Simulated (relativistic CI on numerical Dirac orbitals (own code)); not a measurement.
## Mc⁶⁴⁺: computed level list

These numbers are calculated, not measured: Dirac-Coulomb-Breit CI, separate exchange-only KLI orbitals for each configuration, a model potential for QED, unscaled Slater integrals (own radial code, finite nucleus).

Configuration list (outside the closed core [Ar] 3d10 4p6 4d10): 4s2 4f5, 4s2 4f4 5s, 4s2 4f3 5s2, 4s2 4f4 5p, 4s2 4f3 5s 5p, 4s 4f6, 4s2 4f3 5p2, 4s2 4f4 6s. Levels of other configurations are missing.

The lowest level is 4s2 4f5 4G°_5/2, with 33 % of that term; Hund's rules for 4s2 4f5 give 6H° with J = 5/2, of which the calculation keeps J, while another term leads.

```csv
No.,Configuration,Term,J,E (cm⁻¹),%,Lifetime (s),jj configuration (%)
1,4s2 4f5,4G°,5/2,0,33,,4f5/2^5 (98)
2,4s2 4f5,4G°,7/2,354123,40,6.43e-07,4f5/2^4 4f7/2 (99)
3,4s2 4f5,6H°,5/2,370003,29,7.50e-07,4f5/2^4 4f7/2 (98)
4,4s2 4f5,4F°,3/2,379208,39,1.24e-06,4f5/2^4 4f7/2 (99)
5,4s2 4f5,2L°,15/2,402207,31,,4f5/2^4 4f7/2 (99)
6,4s2 4f5,4D°,1/2,403367,37,1.28e-03,4f5/2^4 4f7/2 (98)
7,4s2 4f5,2H°,9/2,421590,26,2.03e-04,4f5/2^4 4f7/2 (97)
8,4s2 4f5,2I°,11/2,434937,23,3.53e-02,4f5/2^4 4f7/2 (98)
9,4s2 4f5,2K°,13/2,442287,25,2.08e-03,4f5/2^4 4f7/2 (97)
10,4s2 4f5,2G°,7/2,470800,23,2.18e-05,4f5/2^4 4f7/2 (94)
11,4s2 4f5,2H°,9/2,499752,20,1.45e-04,4f5/2^4 4f7/2 (94)
12,4s2 4f5,2D°,5/2,519272,21,8.27e-06,4f5/2^4 4f7/2 (96)
13,4s2 4f5,2H°,11/2,535525,25,2.06e-04,4f5/2^4 4f7/2 (94)
14,4s2 4f5,4P°,3/2,544013,25,4.25e-05,4f5/2^4 4f7/2 (98)
15,4s2 4f5,4D°,7/2,669874,26,1.85e-05,4f5/2^4 4f7/2 (94)
16,4s2 4f5,6H°,9/2,742371,43,3.62e-07,4f5/2^3 4f7/2^2 (97)
17,4s2 4f5,6F°,5/2,759906,35,3.47e-07,4f5/2^3 4f7/2^2 (98)
18,4s2 4f5,4M°,15/2,764483,36,7.29e-07,4f5/2^3 4f7/2^2 (99)
19,4s2 4f5,6F°,7/2,767936,23,4.32e-07,4f5/2^3 4f7/2^2 (95)
20,4s2 4f5,4F°,3/2,774893,43,5.20e-07,4f5/2^3 4f7/2^2 (98)
21,4s2 4f5,6H°,11/2,775848,37,7.00e-07,4f5/2^3 4f7/2^2 (95)
22,4s2 4f5,6F°,1/2,777073,47,4.95e-07,4f5/2^3 4f7/2^2 (97)
23,4s2 4f5,4M°,17/2,781703,51,1.06e-06,4f5/2^3 4f7/2^2 (100)
24,4s2 4f5,4L°,13/2,783794,29,7.92e-07,4f5/2^3 4f7/2^2 (97)
25,4s2 4f5,4F°,5/2,800881,20,5.43e-07,4f5/2^3 4f7/2^2 (95)
26,4s2 4f5,4G°,7/2,813387,37,9.96e-07,4f5/2^3 4f7/2^2 (97)
27,4s2 4f5,4I°,9/2,816784,25,9.15e-07,4f5/2^3 4f7/2^2 (95)
28,4s2 4f5,2N°,21/2,817115,46,,4f5/2^3 4f7/2^2 (99)
29,4s2 4f5,2N°,19/2,820792,39,1.33e-03,4f5/2^3 4f7/2^2 (98)
30,4s2 4f5,4L°,15/2,821811,45,1.62e-06,4f5/2^3 4f7/2^2 (98)
```

Energies count from the lowest computed level; ° marks odd parity; lifetimes are radiative, by E1, M1, E2, M2 decay to levels of this space only; some are left blank where a channel outside the calculation adds to the decay or the decay crosses a small, uncertain gap. Filled j subshells are mostly left out of the jj labels.

The mean weight of the leading LS term, summed over parents, in these 30 levels is 33 %, and that of the leading jj configuration (from the same eigenvectors) 97 %, so jj coupling describes them better and the LS labels are nominal.

At this charge energies of transitions that change n are usually good to better than 1 %, and those within a shell (Δn = 0) to a few per cent.

LS names give the leading component of a level, which can be under half, so a name can repeat, a term be missing and a line seem to break the LS rules.

Time and hardware: the run behind this took 2.1 s of wall time on one thread (processor not recorded).
